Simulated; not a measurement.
Coupled-cluster diagnostics for Cs2H3⁻.

Geometry of the singlet (PBE0-D4/def2-TZVPD):

Cartesian coordinates in Å:
```
Cs -0.518 -2.062 -0.346
Cs -1.906 1.752 -2.156
H 1.099 0.031 1.163
H 1.502 -0.394 1.658
H -0.177 0.672 -0.319
```

In the def2 sets Cs takes a core potential; there is no spin–orbit coupling. Correlated methods freeze no core orbitals; core or outer-core shells of Cs are correlated, in sets that lack core-valence functions. In the singlet, H3 and H4 lie 0.77 Å apart (atoms count from 1), so H2 has formed as a molecule. The geometry of the singlet was relaxed on an unsound state (restricted singlet, unstable towards broken spin symmetry). In the triplet, H3 and H4 lie 0.76 Å apart (atoms count from 1), so H2 has formed as a molecule. In the quintet, H3 and H4 lie 0.76 Å apart (atoms count from 1), so H2 has formed as a molecule. The structure comes from a short search, and lower isomers may exist.

Geometry of the charge -1 triplet (PBE0-D4/def2-TZVPD):

```xyz
5

Cs   -2.150    1.770    0.605
Cs    0.848   -2.755    0.103
H     0.779    0.575   -0.420
H     1.327    1.010   -0.724
H    -0.803   -0.601    0.436
```

Geometry of the charge -1 quintet (PBE0-D4/def2-TZVPD):

```xyz
5

Cs   -1.489   -2.046   -2.158
Cs    2.076    0.639    2.518
H     0.569    0.693   -0.832
H     0.019    1.199   -0.704
H    -1.175   -0.486    1.176
```

Task: Estimate the CCSD(T) correlation energy, the shares of MP2 and (T), T1 and the reference's ⟨S²⟩ for: charge -1, singlet, own geometry in def2-TZVPPD; charge -1, triplet, own geometry in def2-TZVPPD; charge -1, quintet, own geometry in def2-TZVPPD; charge 0, doublet, vertical in def2-TZVPPD; and the rough time on 4 threads of AMD EPYC 9R45 on a shared host.

Result: 
```csv
state,basis,correlation (eV),MP2 share (%),(T) share (%),T1,⟨S²⟩ (pure),wall time,remarks
"charge -1, singlet, own geometry",def2-TZVPPD,-11.477,86.1,3.2,0.030,0.00 (0.00),7.5 s,"HOMO above zero, large T1 (0.030), restricted SCF unstable"
"charge -1, triplet, own geometry",def2-TZVPPD,-10.797,86.9,2.5,0.028,2.00 (2.00),9.5 s,–
"charge -1, quintet, own geometry",def2-TZVPPD,-9.921,87.0,2.6,0.036,6.00 (6.00),12 s,–
"charge 0, doublet, vertical",def2-TZVPPD,-10.739,87.0,2.5,0.021,0.75 (0.75),9.5 s,–
```
Customary marks for T1 are 0.02 (closed shells), 0.045 (open shells) and about 0.05 (3d metals). T1 exceeds 0.02 in 4 of 4 rows and 0.045 in 0; the higher it lies, the less the single-reference result can be trusted.
